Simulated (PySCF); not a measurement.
Radial density of U⁶⁹⁺ (uranium, charge +69)

UHF, [Ar] 3d5, high-spin 6S determinant. All numbers are calculated (PySCF 2.14, the spin-free X2C one-electron Hamiltonian (Gaussian nucleus), in an uncontracted even-tempered set (17 s from 21 bohr⁻², ratio 2.5; 13 p from 28 bohr⁻², ratio 2.5; 7 d from 28 bohr⁻², ratio 2.5; 4 f from 100 bohr⁻², ratio 2.7; 3 g from 160 bohr⁻², ratio 2.7)).

```
r (bohr)  4πr²ρ (e/bohr)  4πr²(ρα − ρβ)
  0.0117           127.0         0.0216
  0.0197           116.1         0.3106
  0.0332           161.5         2.8271
  0.0559           141.6        15.7247
  0.0940           100.6        39.7899
   0.158           88.36        27.2551
   0.266           7.191         2.0542
   0.447         0.02311         0.0082
```

Densities and radii are taken from the X2C orbitals without a picture-change correction, which distorts them close to the nucleus.

Spin-orbit coupling, which splits the p, d and f shells strongly at this Z, is absent. Spin-orbit coupling is strong in this species (close to jj coupling), so the high-spin LS determinant is a model state, not a physical level.
